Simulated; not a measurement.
Ionisation of the nobelium ion No78+, [Ar] 3d6, to [Ar] 3d5 as the strength of local exchange is varied. Method: Dirac Kohn-Sham, Slater X-alpha exchange (alpha = 2/3 is LDA exchange), no correlation, spin-unpolarised, spherical densities, finite nucleus; open shells fill j = l - 1/2 first; Fermi nuclear charge, rms radius 5.9 fm (estimated from 0.836 A^(1/3) + 0.57 fm); computed with a radial shooting solver on a logarithmic mesh with Libxc functionals.

| alpha | E(No78+) (hartree) | exchange (hartree) | IE (eV) | -e of the level emptied (eV) | <r> of it (bohr) |
|---|---|---|---|---|---|
| 0.604 | -29833.9201 | -287.7050 | 10443.2 | 10343.4 (3d5/2) | 0.1172 |
| 0.605 | -29834.3964 | -288.1849 | 10443.6 | 10343.7 (3d5/2) | 0.1172 |
| 0.667 | -29863.9407 | -317.9618 | 10465.6 | 10365.9 (3d5/2) | 0.1170 |
| 0.672 | -29866.3243 | -320.3651 | 10467.4 | 10367.6 (3d5/2) | 0.1170 |
| 0.858 | -29955.0989 | -409.9797 | 10533.7 | 10434.2 (3d5/2) | 0.1166 |
| 0.896 | -29973.2608 | -428.3385 | 10547.3 | 10447.9 (3d5/2) | 0.1166 |
| 0.989 | -30017.7456 | -473.3413 | 10580.5 | 10481.3 (3d5/2) | 0.1164 |
| 1.039 | -30041.6833 | -497.5788 | 10598.4 | 10499.3 (3d5/2) | 0.1163 |

NIST Atomic Spectra Database: 10470 +/- 120 eV (theoretical). The Delta-SCF value meets it near alpha = 0.68. Spin polarisation and multiplet splitting are left out, so open shells lie too high by an amount that depends on their filling.

Beside tabulated values, note that spin-unpolarised runs miss the spin-polarisation part of the exchange energy of open shells.

Run times: 16 timed runs behind this needed 0.08 s of wall time each, on one thread (processor not recorded).
